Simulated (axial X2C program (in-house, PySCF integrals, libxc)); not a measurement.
## Curves of EsNC from open-shell CI on f11 s1

Calculated with an axial X2C code built on PySCF integrals: two-component X2C with atomic mean-field Coulomb and Gaunt terms, basis Es dyall-v3z, N dyall-av3z, C dyall-v3z (cores contracted in-house). Orbitals come from Hartree–Fock averaged over the configuration Es f11 s1; CI then distributes these electrons over the f, s shells of Es.

Scan along the Es–N bond with NC moving as one mass, its bond held at 1.170 Å; masses Es 252.083 u, N 14.003 u, C 12.000 u. Energies in cm⁻¹ from the lowest point; levels are followed by energy order within each Ω. Lowest level at 2.348 Å: 100% f11 s1.

| R (Å) | (1)Ω=0 | (1)Ω=1 | (1)Ω=2 | (1)Ω=3 | (1)Ω=4 | (1)Ω=5 | (1)Ω=6 | (1)Ω=7 | (1)Ω=8 |
| --- | --- | --- | --- | --- | --- | --- | --- | --- | --- |
| 2.184 | 1190 | 1209 | 1259 | 1325 | 1388 | 1440 | 1499 | 1628 | 1980 |
| 2.266 | 259 | 277 | 324 | 389 | 455 | 515 | 585 | 723 | 1067 |
| 2.348 | 0 | 16 | 61 | 123 | 189 | 253 | 330 | 472 | 799 |
| 2.442 | 296 | 311 | 352 | 411 | 475 | 541 | 622 | 762 | 1066 |
| 2.536 | 1031 | 1044 | 1082 | 1136 | 1197 | 1263 | 1344 | 1480 | 1759 |
| 2.641 | 2185 | 2197 | 2230 | 2279 | 2337 | 2401 | 2480 | 2609 | 2858 |
| 2.771 | 3892 | 3902 | 3931 | 3974 | 4026 | 4086 | 4161 | 4279 | 4494 |

(1) Fit the curves (1)Ω=0, (1)Ω=1, (1)Ω=2, (1)Ω=3, (1)Ω=4, (1)Ω=5, (1)Ω=6, (1)Ω=7, (1)Ω=8 near their minima.

The 9 lowest curves are shown; the next is (2)Ω=0, from 1127 cm⁻¹.

There is no dynamic correlation: spin–orbit spacings and, for f shells, spacings inside one term are the most reliable numbers, splittings between terms come out too wide, and energies between configurations are not reliable, so the lowest level need not be the ground state of the molecule. At most 4 roots were kept for each Ω > 0 (twice that for Ω = 0) within 2.2 eV of the lowest, so higher up levels can be missing between those listed; levels with Ω > 0 are doubly degenerate and listed once, Ω = 0 levels singly. The molecule was held linear; bending was not examined.

Results:

(1) From the open-shell CI curves, Te from the lowest:

```json
{"level": "(1)Ω=0", "Te (cm⁻¹)": "0", "Re (Å)": "2.346", "ωe (cm⁻¹)": "322.9"}
{"level": "(1)Ω=1", "Te (cm⁻¹)": "16", "Re (Å)": "2.346", "ωe (cm⁻¹)": "322.7"}
{"level": "(1)Ω=2", "Te (cm⁻¹)": "61", "Re (Å)": "2.347", "ωe (cm⁻¹)": "322.3"}
{"level": "(1)Ω=3", "Te (cm⁻¹)": "123", "Re (Å)": "2.347", "ωe (cm⁻¹)": "321.8"}
{"level": "(1)Ω=4", "Te (cm⁻¹)": "189", "Re (Å)": "2.347", "ωe (cm⁻¹)": "321.2"}
{"level": "(1)Ω=5", "Te (cm⁻¹)": "253", "Re (Å)": "2.347", "ωe (cm⁻¹)": "320.7"}
{"level": "(1)Ω=6", "Te (cm⁻¹)": "330", "Re (Å)": "2.346", "ωe (cm⁻¹)": "320.1"}
{"level": "(1)Ω=7", "Te (cm⁻¹)": "472", "Re (Å)": "2.346", "ωe (cm⁻¹)": "318.9"}
{"level": "(1)Ω=8", "Te (cm⁻¹)": "799", "Re (Å)": "2.349", "ωe (cm⁻¹)": "315.5"}
```

Without dynamic correlation distances can be off by several hundredths of an Å (long for ionic bonds, short for multiple bonds) and the wavenumbers are rough.

Cost: 9 timed runs behind this (inputs of 3 atoms) took 6.6 s to 2.7 min of wall time each (median 11 s), on one thread of Arm Neoverse N1. The hosts were shared with other jobs.
